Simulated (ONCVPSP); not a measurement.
## U (Z = 92): ONCV pseudisation with PBE, scalar-relativistic reference atom.

| Quantity | Value |
| --- | --- |
| Element | uranium (U) |
| Generator | ONCVPSP 4.0.1 |
| Type | optimised norm-conserving Vanderbilt (ONCV) |
| Functional | PBE |
| Relativity | scalar-relativistic |
| Frozen core | [Xe] 4f14 5d10 |
| Valence charge | 14 |
| Reference configuration | 5f3 6s2 6p6 6d1 7s1 (charge +1) |
| Partial waves | 6s+7s: rc 1.85 bohr, ncon 4, nbas 9, qcut 6.8 1/bohr, 2 projectors; 6p: rc 2.75 bohr, ncon 4, nbas 8, qcut 5.8 1/bohr, 2 projectors, debl 1.8 Ha; 6d: rc 2.70 bohr, ncon 4, nbas 8, qcut 3.2 1/bohr, 2 projectors, debl 3.5 Ha; 5f: rc 1.10 bohr, ncon 4, nbas 7, qcut 9.1 1/bohr, 2 projectors, debl 2.4 Ha |
| Local potential | polynomial inside 1.05 bohr (lpopt 5, dvloc0 0 Ha) |
| Core correction | Teter function, fcfact 3, rcfact 1.5 |

(1) Does this generation succeed?

Results:

(1) No. ONCVPSP 4.0.1 stopped with "ERROR pspot: first pseudo wave function has node, program will stop": the optimised pseudo-wave of the first projector has a node, so the radial equation cannot be inverted for a potential. It happened in the s channel.

Timing: the ONCVPSP run behind this lasted 0.19 s of wall time on one thread (processor not recorded).
